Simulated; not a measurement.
Values are calculated unless marked as measured or tabulated.
Species: Np. Configuration: [Rn] 5f4 6d2 7s1 (not the ground configuration). Level of theory: non-relativistic Kohn-Sham, BLYP, spin-polarised, spherical densities, point nucleus; open shells are filled with parallel spins first (spin-orbit coupling, left out, can overturn this in heavy ions); relativity is left out, which matters for an element this heavy (a radial shooting solver on a logarithmic mesh with Libxc functionals).

X-ray form factor f0, the Fourier transform of the density (f0(0) = 93):

sin(theta)/lambda (1/angstrom),f0 (electrons)
0.05,91.222
0.1,87.169
0.15,82.445
0.2,77.659
0.25,73.071
0.3,68.837
0.4,61.529
0.5,55.415
0.6,50.109
0.8,41.484
1,35.093
1.25,28.934
1.5,23.878
2,16.916

Cost: the run behind this took 0.38 s on one thread (processor not recorded).
